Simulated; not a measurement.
Reaction (redistribution): `[F][GaH][SH]` + `OC[SiH2][SeH]` → `[OH][GaH][F]` + `SC[SiH2][SeH]`

Gas-phase electronic energies from the program, PBE0-D4/def2-TZVP geometries. CCSD(T)/CBS is the MP2 limit (def2-TZVPP, def2-QZVPP) plus CCSD(T) − MP2 in def2-TZVPP, frozen cores. DFT in def2-TZVPP. For Ga, Se outer-core shells are correlated without core-valence functions, which leaves a few kJ/mol of doubt a bond. Scalar relativity is left out up to krypton. Each species was taken in one conformer, which may not be the lowest.

`[F][GaH][SH]`:

Cartesian coordinates in Å:
```
F -0.598 -1.575 -0.556
Ga -0.192 0.132 -0.611
S 0.677 0.867 1.251
H -0.474 0.920 -1.912
H 0.588 -0.344 1.829
```

`OC[SiH2][SeH]`:

Z-matrix (Å, degrees):
```
C
Si 1 1.886
O 1 1.414 2 109.1
H 1 1.100 2 108.7 3 -122.7
H 1 1.102 2 107.7 3 121.8
Se 2 2.279 1 113.5 3 64.5
H 2 1.487 1 107.6 3 -173.6
H 2 1.483 1 110.2 3 -53.0
H 3 0.960 1 109.0 2 -175.7
H 6 1.469 2 92.8 1 74.8
```

`[OH][GaH][F]`:

Cartesian coordinates in Å:
```
O 0.003 -0.928 0.919
Ga 0.115 0.303 -0.350
F 1.708 0.325 -1.066
H -0.855 -0.982 1.345
H -0.971 1.282 -0.848
```

`SC[SiH2][SeH]`:

Z-matrix (Å, degrees):
```
C
Si 1 1.879
S 1 1.807 2 110.9
H 1 1.093 2 109.8 3 -123.0
H 1 1.094 2 106.4 3 120.0
Se 2 2.275 1 113.0 3 49.5
H 2 1.486 1 107.6 3 172.7
H 2 1.483 1 110.4 3 -66.8
H 3 1.344 1 97.1 2 163.9
H 6 1.470 2 93.0 1 62.5
```

```tsv
level	ΔE (kJ/mol)
LDA (SPW92)	-11.1
PBE0-D4	-11.9
B2PLYP	-18.6
PBE0	-9.4
```

Task: What does CCSD(T)/CBS give? (An estimate is asked.)

Result: the program gave: -22.8 kJ/mol. The listed levels differ from it by 11.7, 10.9, 4.2, 13.4 kJ/mol.

Largest T1 diagnostic among the species: 0.015.

At CCSD(T), def2-SVP lies +14.0 kJ/mol from the extrapolated value and def2-TZVPP +0.6 kJ/mol. In def2-TZVPP, CCSD(T) changes the Hartree–Fock value by −16.0 kJ/mol (the triples alone add −2.1 kJ/mol) and MP2 changes it by −25.5 kJ/mol. Leaving LDA and LC-ωPBE aside and taking each functional with its dispersion term where it has one, the values, not all of them listed here, spread over 7.3 kJ/mol, from PBE-QIDH to HSE06-D4.

CCSD(T)/CBS has its own doubt, a few kJ/mol and more with outer-core shells, so smaller differences from it don't rank the levels.

Wall-clock times of runs on species here (5 to 10 atoms): HSE06-D4/def2-TZVPP single point, 2.2 s on 2 threads; LC-wPBE/def2-TZVPP single point (3 runs), 3.2 to 3.8 s each on 2 to 4 threads; CCSD(T)/def2-SVP single point (4 runs), 2.8 to 9.5 s each on 2 to 4 threads; MP2/def2-QZVPP single point (3 runs), 12 to 27 s each on 2 to 4 threads; PBE0-D4/def2-TZVP relaxation (4 runs), 19 to 41 s each on 2 to 4 threads; PBE0-D4/def2-TZVP vibrational analysis (4 runs), 46 s to 4.2 min each on 2 to 4 threads. The processor was Arm Neoverse V1 (where recorded). Some hosts were shared with other jobs. The program was a development build.
